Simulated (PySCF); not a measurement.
Computed with ωB97X-D3(BJ)/def2-TZVP // B3LYP-D3(BJ)/def2-TZVP in PySCF. Isolated molecules, 0 K electronic values unless said otherwise. One relaxed conformer stands for a flexible species; it need not be the lowest. Excitations are Tamm–Dancoff values on a coarser integration grid. The basis has no diffuse functions, so Rydberg states are missing or too high.

Reference species (SMILES): `OC(O)[SiH3]` (H–O–C–Si torsion 176°, Si–C–O–H torsion 58°) (neutral, multiplicity 1).

The T1 excitation (TDA) is 7.07 eV, the HOMO–LUMO gap comes out as 12.78 eV and the HOMO is -10.38 eV. The S1–T1 gap (TDA) comes out as 0.41 eV.

After one change: the T1 excitation (TDA) increases by 0.41 eV; the HOMO–LUMO gap rises by 0.53 eV; the HOMO falls by 0.60 eV; the S1–T1 gap (TDA) drops by 0.06 eV.

Task: What was changed between the two runs? The new species is one of these.
(A) `OC[SiH2]O`
(B) `OCO[SiH3]` (H–O–C–O torsion -66°, O–C–O–Si torsion -57°)
(C) `C[SiH](O)O` (O–Si–O–H torsion 118°, O–Si–O–H torsion -51°)

Result: B, `OCO[SiH3]` (H–O–C–O torsion -66°, O–C–O–Si torsion -57°)
